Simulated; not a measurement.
Ti(NCO)4 (TiC4N4O4). Charge 0, multiplicity 3. Geometry PBE-D4/def2-SVP, that of the neutral singlet; atoms count from 1.

Cartesian coordinates in Å:
```
Ti -0.0014 0.0046 0.0058
N 0.5591 0.0885 -1.7808
C 0.9348 0.1371 -2.9434
O 1.2962 0.1846 -4.0644
N 0.5052 -1.6433 0.7413
C 0.8383 -2.7217 1.2116
O 1.1593 -3.7612 1.6656
N -1.8663 0.1767 0.0839
C -3.0847 0.2690 0.1305
O -4.2591 0.3599 0.1758
N 0.7968 1.3950 0.9769
C 1.3122 2.3133 1.5985
O 1.8097 3.1974 2.1988
```

Single mean-field runs in def2-TZVP are fitted with def2-universal-jkfit. At PBE0-D4/def2-TZVP a singlet of charge 0 lies 3.60 eV below the triplet at the same geometry.

(1) Estimate the Mulliken populations from the PBE0/def2-TZVP orbitals of the program.

(2) Where does the spin sit?

(3) And the Mayer bond orders between heavy atoms (over 0.3)?

## Answers

(1) 
| atom | charge (e) | spin (α − β) | d electrons |
| --- | --- | --- | --- |
| Ti1 | 1.52 | 0.78 | 2.27 |
| N2 | -0.45 | 0.17 | – |
| C3 | 0.27 | 0.01 | – |
| O4 | -0.20 | 0.13 | – |
| N5 | -0.45 | 0.17 | – |
| C6 | 0.27 | 0.01 | – |
| O7 | -0.20 | 0.13 | – |
| N8 | -0.45 | 0.17 | – |
| C9 | 0.27 | 0.01 | – |
| O10 | -0.20 | 0.13 | – |
| N11 | -0.45 | 0.17 | – |
| C12 | 0.27 | 0.01 | – |
| O13 | -0.20 | 0.13 | – |
Mulliken values depend strongly on the basis.

(2) Summed by element: Ti 0.78, N 0.68, C 0.03, O 0.51, of 2 unpaired in all. Largest on single atoms: Ti1 0.78, N8 0.17, N2 0.17.

(3) Ti1–N2 0.60 (1.87 Å); Ti1–N5 0.60 (1.87 Å); Ti1–N8 0.60 (1.87 Å); Ti1–N11 0.60 (1.87 Å); N2–C3 2.11 (1.22 Å); C3–O4 2.08 (1.18 Å); N5–C6 2.11 (1.22 Å); C6–O7 2.08 (1.18 Å); N8–C9 2.11 (1.22 Å); C9–O10 2.08 (1.18 Å); N11–C12 2.11 (1.22 Å); C12–O13 2.08 (1.18 Å).
